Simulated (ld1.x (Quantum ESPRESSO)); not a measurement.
Pseudopotential generation for cerium: TM, PBE, fully relativistic.

ld1.x (Quantum ESPRESSO) 7.5 input, shortened:

```
&input
   title='Ce', zed=58., rel=2, dft='PBE', iswitch=3,
   config='[Xe] 4f1 5d1 6s1.75 6p0.25', rel_dist='average'
 /
 &inputp
   pseudotype=2, tm=.true., lloc=0,
   nlcc=.false.
 /
3
5P  2  1   6.00   0.00  2.25  2.25  0.0
5D  3  2   1.00   0.00  2.35  2.35  0.0
5S  1  0   2.00   0.00  2.30  2.30  0.0
 &test
   configts(1)='5s2 5p6 5d1 6s1.75 6p0.25'
 /
```

Open shells are filled in proportion to 2j + 1 (rel_dist='average').

Occupied shells without a wave of their own: 6p, 6s. They enter only through the test configuration that unscreens the potential.

All-electron outer shells of the reference configuration (PBE, scalar-relativistic, ld1.x):

```csv
shell,level (eV),outermost node (bohr),outermost maximum (bohr)
4d,-110.78,0.31,0.66
5s,-40.88,0.75,1.37
5p,-23.51,0.81,1.55
4f,-5.67,–,0.71
6s,-3.91,1.82,3.72
5d,-3.29,0.92,2.15
6p,-1.49,2.15,4.84
```

**Question.** Does the potential have ghost states?

**Answer.** No extra level below or beside the all-electron valence levels (p1/2, p3/2, d3/2, d5/2, s, f tested).

**Question.** Tests: 5s2 5p6 5d1 6s2 6p0; 5s2 5p6 5d1 6s1 6p0; 5s2 5p6 5d1 6s0 6p0; 5s2 5p6 5d1 6s0 6p2; 5s2 5p6 5d0 6s2 6p1; 5s2 5p6 5d0 6s0 6p0; 5s2 5p6 5d1.5 6s1.5 6p0. Which has the largest error in its energy relative to the reference configuration, and how large is it?

**Answer.** 5s2 5p6 5d0 6s0 6p0, with -3469 meV (all-electron minus pseudo) on +35.72 eV.

Run time: the run behind this took 2.7 s on one thread (processor not recorded).
